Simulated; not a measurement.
Two structures of CH₃BCl₃F₃Sn, closed shell, reached by relaxing down either side of one saddle point (PBE0-D4/def2-TZVP). Energies are electronic, without zero-point energy. Program: an electronic-structure code. Basis: def2-TZVPP and def2-QZVPP. Cores are frozen in the correlated methods. Filled d shells of the heavier atoms are correlated. Core potentials replace the inner electrons of the atoms past krypton. The def2 sets are not built for correlating such inner shells, so the correlated values are less sure here. Extrapolation: Hartree–Fock as exp(−7.88 √X), correlation as X^−2.97. First:

| atom | x (Å) | y (Å) | z (Å) |
| --- | --- | --- | --- |
| B1 | 0.5941 | -2.4880 | -0.1894 |
| F2 | 0.4620 | -2.1328 | 1.0711 |
| F3 | -0.3615 | -2.1857 | -1.0423 |
| F4 | 1.6107 | -3.2199 | -0.5671 |
| Sn5 | 0.4268 | 1.6217 | -0.1807 |
| C6 | -1.3575 | 0.7198 | 0.4981 |
| Cl7 | 0.0989 | 2.9604 | -2.0301 |
| Cl8 | 1.4292 | 2.9348 | 1.4286 |
| Cl9 | 2.0350 | 0.0650 | -0.8121 |
| H10 | -1.7557 | 0.0998 | -0.3029 |
| H11 | -1.1247 | 0.1117 | 1.3703 |
| H12 | -2.0574 | 1.5130 | 0.7564 |

Second:

B1  (-0.279, -0.972, 0.063)
F2  (0.893, -0.407, 0.729)
F3  (-0.249, 0.154, -1.114)
F4  (0.056, -2.109, -0.557)
Sn5  (1.413, 1.251, -0.697)
C6  (-1.619, -0.841, 0.859)
Cl7  (1.127, 2.511, -2.590)
Cl8  (1.093, 2.665, 1.058)
Cl9  (3.424, 0.218, -0.939)
H10  (-2.471, -1.108, 0.231)
H11  (-1.610, -1.529, 1.709)
H12  (-1.779, 0.166, 1.247)
(Å)

(1) Which bonds change from the first to the second?

(2) Give the saddle point's structure and its height above each. (Judge from chemistry; the value comes from the calculation.)

T1 diagnostic: at most 0.013.

## Answers

(1) CH₃Cl₃Sn ([CH3][Sn]([Cl])([Cl])[Cl]) + BF₃ ([F][B]([F])[F]) → CH₃BCl₃F₃Sn ([CH3][B]1([F])[F][Sn]([Cl])([Cl])([Cl])[F]1); bonds formed: B1–C6, F2–Sn5, F3–Sn5; bonds broken: Sn5–C6; bonds weakened to dative contacts: B1–F2, B1–F3.

(2) The calculation gives: 175.8 kJ/mol above the first and 79.2 kJ/mol above the second (CCSD(T) at an estimated basis limit (MP2 extrapolated from triple and quadruple zeta, plus CCSD(T) − MP2 in triple zeta)).
```tsv
atom	x (Å)	y (Å)	z (Å)
B1	0.0949	-1.3662	-0.0206
F2	1.2454	-1.0957	0.7476
F3	0.4245	-1.1134	-1.3698
F4	-0.4637	-2.5542	0.2045
Sn5	0.8006	1.0366	-0.3270
C6	-1.1261	-0.1375	0.4410
Cl7	-0.3869	2.1991	-1.9159
Cl8	0.9906	2.2504	1.6173
Cl9	2.9252	0.8544	-1.1466
H10	-1.9045	-0.4989	-0.2337
H11	-1.2461	-0.5070	1.4622
H12	-1.3539	0.9325	0.5410
```

Ligand swaps between two centres remove the fluorinated layer in thermal atomic layer etching, and scramble precursors in the gas phase.

Labels in which every atom is bracketed show which atoms are joined, not bond orders.

For scale, one of the runs: CCSD(T)/def2-TZVPP, 373 basis functions, launched by `dft run in.yaml --threads 4 --pin off --events-out ev --progress --plain --max-ram 66560MiB --backend cuda --devices 0, --max-vram 37GiB`. The run took 37 s on 4 CPU threads of an AMD EPYC 7R13 and a share of one NVIDIA H100 (shared host), with 0.91 GiB of host memory at its peak.
